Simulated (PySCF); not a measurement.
**A survey of $^{29}$Si NMR shifts**

Computed data (PySCF): σ from GIAO-PBE0/pcSseg-1, GFN2-xTB structure. Fast rotation and ring inversion assumed for equivalent nuclei, a single conformation, relativity neglected, no solvent.

Shieldings were converted by a linear fit to measured shifts: $^{29}$Si: δ = 279.94 − 0.822σ (rms 8.9 ppm, 72 shifts, 25.8 ppm with the 6 outliers that the fit left out vs TMS, solution or neat liquid). Occasional misses reach two or three times the rms, and more in compound classes unlike the fitted ones.

Q: Give the $^{29}$Si shifts of `CC(C)[C@@H]1CCO[Si@@H]1F`, `FCCCC[SiH](F)F`, `CC(=O)[C@@H]1C[C@]1(C)[SiH3]`, `C[C@@H]1[C@H](C#N)CN1[SiH2]P`, `C#Cc1pcc([SiH3])s1`, `CC(=O)[C@@H]1C[C@@]1([SiH3])[S@](C)=O`.

A: 
```
                             compound                                         environment  δ (ppm)
             CC(C)[C@@H]1CCO[Si@@H]1F  silicon bonded to C, F, O, H, in a 5-membered ring     -5.2
                       FCCCC[SiH](F)F                         silicon bonded to C, 2 F, H     -9.6
         CC(=O)[C@@H]1C[C@]1(C)[SiH3]                            silicon bonded to C, 3 H    -57.4
         C[C@@H]1[C@H](C#N)CN1[SiH2]P                         silicon bonded to N, P, 2 H    -41.1
                   C#Cc1pcc([SiH3])s1                            silicon bonded to C, 3 H    -69.1
CC(=O)[C@@H]1C[C@@]1([SiH3])[S@](C)=O                            silicon bonded to C, 3 H    -70.4
```

Q: Order these by $^{29}$Si shift, lowest first.
A. N#C[C@H]1CCN([SiH2]P)C1
B. C[SiH2]CC(F)(F)CF
C. C=C(C)[C@@H]1[SiH2][C@H]1OC
D. C[SiH](C)n1cpcn1
E. C=C[C@@H]1[C@@H]([SiH3])[C@@H]1OC

A: C (-100.4 ppm, silicon bonded to 2 C, 2 H, in a 3-membered ring), E (-62.5 ppm, silicon bonded to C, 3 H), B (-43.3 ppm, silicon bonded to 2 C, 2 H), A (-31.4 ppm, silicon bonded to N, P, 2 H), D (-5.3 ppm, silicon bonded to 2 C, N, H).

Time and hardware: 11 timed runs behind this (PBE0/pcSseg-1 NMR shielding; inputs of 13 to 22 atoms) needed 31 s to 1.8 min of wall time each (median 68 s), on one thread of various Arm Neoverse and Intel Xeon processors. The hosts were shared with other jobs, which can slow a run.
